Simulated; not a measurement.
Calculated with an electronic-structure code (gas phase, PBE0-D4/def2-TZVP geometries, no zero-point term in ΔE). CCSD(T)/CBS adds triple-zeta CCSD(T) − MP2 to the extrapolated MP2 energy (def2 sets, frozen cores). This one scheme is used for every species, atoms too. Functionals use def2-TZVPP. B3LYP here is the variant with VWN-RPA as its local correlation; programs differ in this. Open shells (•) are unrestricted, without spin–orbit coupling. Spin–orbit coupling would lower the free atoms: a little for Al, B, C.

Reaction (atomization): `[BH]1C=[CH][AlH]1` → Al• + B• + 2 C• + 4 H•

CCSD(T)/CBS gives +30.27 eV.

(1) Another level gave +30.41 eV. Which?
A. B3LYP-D4/def2-TZVPP
B. ωB97M-V/def2-TZVPP
C. BHLYP/def2-TZVPP
D. ωB97X-V/def2-TZVPP

Largest T1 diagnostic among the species: 0.018.

Results:

(1) A. B3LYP-D4 30.41, BHLYP 29.49, ωB97X-V 30.49, ωB97M-V 30.55 eV.

At CCSD(T), def2-SVP lies −1.23 eV from the extrapolated value and def2-TZVPP −0.72 eV: correlation converges slowly with the basis, and small sets miss more of it in the bonded molecule than in its fragments. Leaving LDA and LC-ωPBE aside and taking each functional with its dispersion term where it has one, the values, not all of them listed here, spread over 1.47 eV, from BHLYP-D4 to PBE-D4. LDA lies +3.62 eV from PBE without D4, its usual overbinding. The D4 term adds +0.25 eV with B3LYP and +0.13 eV with PBE0; it sums over pairs of atoms, weighted by their polarisabilities, and B3LYP, whose exchange is more repulsive, gets the larger term.

For atomizations the MP2-based limit and the directly extrapolated one differ by several kJ/mol either way, and by 10 to 25 for some Ge, Se and Sn compounds, so smaller differences from it don't rank the levels.

Wall times of runs on species here (8 atoms): CCSD(T)/def2-SVP single point, 1.2 s; PBE-D4/def2-TZVPP single point, 1.5 s; LC-wPBE/def2-TZVPP single point, 1.6 s; wB97X-V/def2-TZVPP single point, 3.9 s; PBE0-D4/def2-TZVP relaxation, 16 s; PBE0-D4/def2-TZVP vibrational analysis, 57 s. They ran on 2 threads of Intel Xeon Platinum 8581C. The hosts were shared, and the program was a development build.
